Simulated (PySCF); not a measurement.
From one molecule to another.

First species: C3H12N4Si.
Structure used (GFN2-xTB), in Å, numbered top down from 1:
```xyz
20
C3H12N4Si angstrom
C      2.4211   -0.4707    1.2841
N      1.1191   -0.5350    0.6691
Si     0.6456    0.3773   -0.7052
N      1.8482    0.0276   -1.8954
N     -0.9610   -0.0621   -1.1931
C     -2.1163    0.6121   -0.6789
C     -2.5355    0.2676    0.7196
N     -1.8927   -0.5441    1.4269
H      2.4862    0.3055    2.0554
H      3.1556   -0.2488    0.5139
H      2.6684   -1.4309    1.7438
H      0.3828   -0.7482    1.3283
H      0.6310    1.8446   -0.6128
H      1.7085    0.3929   -2.8224
H      2.1826   -0.9203   -1.9516
H     -1.1288   -1.0563   -1.2493
H     -2.9808    0.4255   -1.3340
H     -1.9245    1.6901   -0.7033
H     -3.4491    0.7922    1.0420
H     -2.2655   -0.7084    2.3599
```

Second species: C6H9ClN2Si.
Numbering: `[NH2:1][c:2]1[cH:3][cH:4][cH:5][n:6][c:7]1[SiH2:8][CH2:9][Cl:10]` (hydrogens: H11, H12 on N1; H13 on C3; H14 on C4; H15 on C5; H16, H17 on Si8; H18, H19 on C9)

Levels: PBE0/pcSseg-1 for HOMO energy, LUMO energy and HOMO–LUMO gap. Geometries: GFN2-xTB. All species are isolated and taken at one optimised geometry, non-relativistic unless stated. Electronic properties by PySCF.

The conformers computed, where there is a choice (atom-mapped SMILES and torsion angles):
- `[NH2:1][c:2]1[cH:3][cH:4][cH:5][n:6][c:7]1[SiH2:8][CH2:9][Cl:10]`: N6–C7–Si8–C9 0°, C7–Si8–C9–Cl10 179°, H–N1–C2–C3 20°, H–N1–C2–C3 163°

The conformers of `[H]/N=C/CN[Si@H](N)NC` aren't listed.

Values for the first species:

| Property | Result |
| --- | --- |
| HOMO energy | -6.17 eV |
| LUMO energy | -0.11 eV |
| HOMO–LUMO gap | 6.06 eV |

Question: Estimate the same properties for the second species, and the change in each.

Answer: 
| property | first | second | second less first |
| --- | --- | --- | --- |
| HOMO energy | -6.17 eV | -6.49 eV | -0.32 eV |
| LUMO energy | -0.11 eV | -0.98 eV | -0.87 eV |
| HOMO–LUMO gap | 6.06 eV | 5.51 eV | -0.55 eV |

Run times: of two timed runs behind this (PBE0/pcSseg-1 NMR shielding; inputs of 19 to 20 atoms), the shorter needed 41 s of wall time and the longer 94 s, on one thread of Arm Neoverse N1 or Arm Neoverse V1. The hosts were shared, so the times are rough.
